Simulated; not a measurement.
**Molecular dynamics of C$_{2}$H$_{4}$Al$_{2}$**

The input (input.yaml):

```yaml
crystal:
  periodic: [false, false, false]
  atoms:
    - { symbol: Al, position_ang: [-0.943974, 1.482182, -0.308047] }
    - { symbol: C, position_ang: [0.005994, -0.116123, 0.016754] }
    - { symbol: C, position_ang: [1.334969, -0.485189, 0.205708] }
    - { symbol: Al, position_ang: [0.260504, -1.897701, 0.297049] }
    - { symbol: H, position_ang: [-1.260637, 1.90572, -1.716271] }
    - { symbol: H, position_ang: [-1.509245, 2.274862, 0.838619] }
    - { symbol: H, position_ang: [2.226891, 0.168637, 0.202884] }
    - { symbol: H, position_ang: [-0.114491, -3.332389, 0.463304] }
basis:
  gaussian: { orbitals: STO-3G }
hamiltonian:
  xc: b3lyp
md:
  timestep: 0.5
  n_steps: 250
  ensemble: nvt_nose_hoover
  temperature: 400.0
  initial_velocities: maxwell_boltzmann
  seed: 991724
  nose_hoover: { tau: 50.0, chain_length: 5 }
  temperature_schedule:
    - { n_steps: 62, end_temperature: 400.0 }
    - { n_steps: 188, end_temperature: 10.0 }
scf:
  lower_state_search: "off"
```

Command:

```bash
$ dft run input.yaml --threads 1 --pin off --max-ram 2048MiB --backend cpu --events-out ev --progress --plain --runs-dir out
```

It starts from a relaxed structure.

Output, in part (step lines, the closing report, with atoms numbered from 0):

```
md step     0: t =     0.00 fs  T =   400.0 K (target 400.0 K)  F+E_penalty+E_count = -15145.72441811 eV  E_kin = 0.310224 eV  conserved = -15145.41419411 eV  (13 SCF iters)
md step     1: t =     0.50 fs  T =   395.0 K (target 400.0 K)  F+E_penalty+E_count = -15145.72054119 eV  E_kin = 0.306364 eV  conserved = -15145.41417693 eV  (19 SCF iters)
md step     2: t =     1.00 fs  T =   380.8 K (target 400.0 K)  F+E_penalty+E_count = -15145.70943582 eV  E_kin = 0.295353 eV  conserved = -15145.41408367 eV  (19 SCF iters)
md step     3: t =     1.50 fs  T =   359.4 K (target 400.0 K)  F+E_penalty+E_count = -15145.69264900 eV  E_kin = 0.278721 eV  conserved = -15145.41393323 eV  (19 SCF iters)
md step     4: t =     2.00 fs  T =   333.8 K (target 400.0 K)  F+E_penalty+E_count = -15145.67260561 eV  E_kin = 0.258858 eV  conserved = -15145.41376151 eV  (19 SCF iters)
md step     5: t =     2.50 fs  T =   307.5 K (target 400.0 K)  F+E_penalty+E_count = -15145.65203813 eV  E_kin = 0.238456 eV  conserved = -15145.41361231 eV  (19 SCF iters)
md step     6: t =     3.00 fs  T =   283.5 K (target 400.0 K)  F+E_penalty+E_count = -15145.63330568 eV  E_kin = 0.219839 eV  conserved = -15145.41352333 eV  (19 SCF iters)
md step     7: t =     3.50 fs  T =   263.5 K (target 400.0 K)  F+E_penalty+E_count = -15145.61781032 eV  E_kin = 0.204389 eV  conserved = -15145.41351397 eV  (19 SCF iters)
[... lines left out ...]
md step   247: t =   123.50 fs  T =   210.2 K (target 17.3 K)  F+E_penalty+E_count = -15145.53184638 eV  E_kin = 0.163034 eV  conserved = -15145.41350718 eV  (20 SCF iters)
md step   248: t =   124.00 fs  T =   218.2 K (target 15.2 K)  F+E_penalty+E_count = -15145.54219015 eV  E_kin = 0.169218 eV  conserved = -15145.41345142 eV  (19 SCF iters)
md step   249: t =   124.50 fs  T =   229.8 K (target 13.1 K)  F+E_penalty+E_count = -15145.55595455 eV  E_kin = 0.178219 eV  conserved = -15145.41346127 eV  (19 SCF iters)
md step   250: t =   125.00 fs  T =   244.6 K (target 11.0 K)  F+E_penalty+E_count = -15145.57302907 eV  E_kin = 0.189706 eV  conserved = -15145.41353922 eV  (19 SCF iters)
Total energy: -15145.57322435 eV, -556.5895499565 hartree
Atom 0 at    -0.943045     1.434752    -0.307573 Å, force    -0.091812     0.950560     0.657742 eV/Å
Atom 1 at     0.057705    -0.071973     0.005898 Å, force    -0.622882    -0.303547     0.098338 eV/Å
Atom 2 at     1.332653    -0.489602     0.262708 Å, force     2.434435     0.004816    -0.282536 eV/Å
Atom 3 at     0.238096    -1.860854     0.275266 Å, force    -0.409046    -0.799361     0.170153 eV/Å
Atom 4 at    -1.629415     1.660470    -1.573152 Å, force    -0.454416     0.043705    -1.048245 eV/Å
Atom 5 at    -1.236107     2.422532     0.783139 Å, force     0.019456    -0.024368     0.169184 eV/Å
Atom 6 at     2.318877     0.046794     0.196092 Å, force    -0.785484     0.078257     0.234199 eV/Å
Atom 7 at    -0.124480    -3.303175     0.403009 Å, force    -0.090251     0.049938     0.001166 eV/Å
Dipole moment:    -0.074616    -0.343115    -0.000989 e Å
```

The steps, from the saved trajectory:

| time (fs) | T (K) | potential energy less start (eV) | conserved less start (meV/atom) |
| --- | --- | --- | --- |
| 0 | 400 | 0.000 | 0.00 |
| 4 | 248 | 0.119 | 0.08 |
| 8 | 110 | 0.226 | 0.09 |
| 12 | 166 | 0.184 | 0.06 |
| 16 | 284 | 0.096 | 0.06 |
| 20 | 309 | 0.083 | 0.02 |
| 24 | 124 | 0.232 | 0.10 |
| 28 | 114 | 0.244 | 0.08 |
| 32 | 271 | 0.128 | 0.04 |
| 36 | 335 | 0.093 | 0.06 |
| 40 | 259 | 0.165 | 0.04 |
| 44 | 72 | 0.319 | 0.13 |
| 48 | 163 | 0.254 | 0.08 |
| 52 | 313 | 0.151 | 0.05 |
| 56 | 309 | 0.175 | 0.07 |
| 60 | 186 | 0.283 | 0.07 |
| 64 | 110 | 0.349 | 0.14 |
| 68 | 319 | 0.198 | 0.06 |
| 72 | 423 | 0.132 | 0.06 |
| 76 | 333 | 0.215 | 0.09 |
| 80 | 191 | 0.329 | 0.10 |
| 84 | 164 | 0.353 | 0.16 |
| 88 | 395 | 0.177 | 0.07 |
| 92 | 403 | 0.169 | 0.08 |
| 96 | 268 | 0.268 | 0.10 |
| 100 | 204 | 0.312 | 0.09 |
| 104 | 232 | 0.285 | 0.14 |
| 108 | 429 | 0.118 | 0.03 |
| 112 | 355 | 0.146 | 0.07 |
| 116 | 184 | 0.251 | 0.10 |
| 120 | 148 | 0.262 | 0.09 |
| 124 | 218 | 0.182 | 0.09 |

The run went to its last step. The conserved energy stayed within 0.17 meV per atom of its start (net change 0.082 meV per atom), so the integration is sound. The schedule's set-point averaged 140 K over the second half and the system 275 K, so it lags behind the ramp. A run of 0.12 ps of so small a system gives no equilibrium averages. Limits of this set-up: minimal basis.

The same pairs are bonded in the first frame and the last. Pairs count as bonded within 1.25 times the sum of covalent radii (0.12 Å more for H–H).

Last frame:

```xyz
8
Properties=species:S:1:pos:R:3
Al -0.943 1.435 -0.308
C 0.058 -0.072 0.006
C 1.333 -0.490 0.263
Al 0.238 -1.861 0.275
H -1.629 1.661 -1.573
H -1.236 2.422 0.783
H 2.319 0.047 0.196
H -0.124 -3.303 0.403
```

Time of the run: 4.4 min on 1 thread of Arm Neoverse V1, on a shared host, peak memory 0.079 GiB.
